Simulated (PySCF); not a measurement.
Someone meant to run B3LYP/aug-cc-pVDZ, IEF-PCM(water) in PySCF on BO (SMILES [B]=O), doublet, geometry from GFN2-xTB.

Input for PySCF:
```python
from pyscf import gto, scf, dft, solvent

mol = gto.M(
    atom='''
B    -0.00000000   -0.00000000   -0.72915907
O     0.00000000    0.00000000    0.45572442
''',
    basis='aug-cc-pvdz',
    spin=1,
    verbose=4,
)

mf = dft.UKS(mol)
mf.xc = 'b3lyp'
mf = mf.PCM()
mf.with_solvent.method = 'IEF-PCM'
mf.with_solvent.eps = 'water'
mf.kernel()
```

The log (banner, timings and long lists left out):

```
level_shift factor = 0
DIIS = <class 'pyscf.scf.diis.CDIIS'>
diis_start_cycle = 1
diis_space = 8
diis_damp = 0
SCF conv_tol = 1e-09
SCF conv_tol_grad = None
SCF max_cycles = 50
direct_scf = True
direct_scf_tol = 1e-13
number electrons alpha = 7  beta = 6
XC library pyscf.dft.libxc version 7.1.2
    S. Lehtola, C. Steigemann, M. J. T. Oliveira, and M. A. L. Marques,  SoftwareX 7, 1–5 (2018)
XC functionals = b3lyp
    P. J. Stephens, F. J. Devlin, C. F. Chabalowski, and M. J. Frisch,  J. Phys. Chem. 98, 11623 (1994)
radial grids:
    Treutler-Ahlrichs [JCP 102, 346 (1995); DOI:10.1063/1.469408] (M4) radial grids

becke partition: Becke, JCP 88, 2547 (1988); DOI:10.1063/1.454033
pruning grids: <function nwchem_prune>
grids dens level: 3
symmetrized grids: False
atomic radii adjust function: <function treutler_atomic_radii_adjust>
small_rho_cutoff = 0
******** <class 'pyscf.solvent.pcm.PCM'> (In testing) ********

WARN: PCM is an experimental feature. It is still in testing.
Features and APIs may be changed in the future.

lebedev_order = 29 (302 grids per sphere)
eps = water
frozen = False
Set gradient conv threshold to 3.16228e-05
tot grids = 28128
Traceback (most recent call last):
  File "input.py", line 18, in <module>
  File "<string>", line 2, in kernel
  File "site-packages/pyscf/scf/hf.py", line 2099, in scf
  File "site-packages/pyscf/scf/hf.py", line 132, in kernel
  File "site-packages/pyscf/solvent/_attach_solvent.py", line 88, in get_veff
  File "site-packages/pyscf/solvent/ddcosmo.py", line 764, in kernel
  File "site-packages/pyscf/solvent/pcm.py", line 470, in _get_vind
  File "site-packages/pyscf/solvent/pcm.py", line 433, in build
TypeError: unsupported operand type(s) for -: 'str' and 'float'
```

Problem. Diagnose this run.

Solution. Eps was given the solvent's name. The program stops before any SCF cycle: `TypeError: unsupported operand type(s) for -: 'str' and 'float'`. Mend: 78.3553.
```diff
 mf.with_solvent.method = 'IEF-PCM'
-mf.with_solvent.eps = 'water'
+mf.with_solvent.eps = 78.3553
 mf.kernel()
```
The mended run converges to -100.04469 Eh.
